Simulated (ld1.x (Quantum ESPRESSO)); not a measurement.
## LDA (PZ) PAW dataset for lanthanum, fully relativistic all-electron reference.

* Element: La
* Generator: ld1.x (Quantum ESPRESSO) 7.5
* Type: PAW
* Functional: LDA (PZ)
* Relativity: fully relativistic
* Frozen core: [Kr] 4d10
* Valence charge: 11
* Reference configuration: 4f0 5s2 5p6 5d1 6s0 6p0 (charge +2)
* Partial waves: 5s (bound): rcut 2.60, rcutus 3.15 bohr; 6s (bound, empty): rcut 2.60, rcutus 3.15 bohr; 5p (bound): rcut 2.55, rcutus 3.05 bohr; 6p (bound, empty): rcut 2.55, rcutus 3.05 bohr; 5d (bound): rcut 2.55, rcutus 3.30 bohr; 5d channel at 2.35 Ry: rcut 2.55, rcutus 3.30 bohr; 4f (bound, empty): rcut 1.10, rcutus 1.15 bohr; 4f channel at 1.45 Ry: rcut 1.10, rcutus 1.15 bohr
* Local potential: all-electron potential smoothed inside 2.85 bohr (lloc = -2)
* Core correction: Bessel-smoothed model core inside 0.80 bohr
* Augmentation charge: BESSEL, radius 1.15 bohr

Open shells are filled in proportion to 2j + 1 (rel_dist='average').

What the tests gave:

| Property | Result |
| --- | --- |
| Configuration tests | test run stopped at test 1 of 7 (negative rho) |

The ghost test of this file was not conclusive.

Generation and tests took about 2.9 s on one core of a shared server CPU.
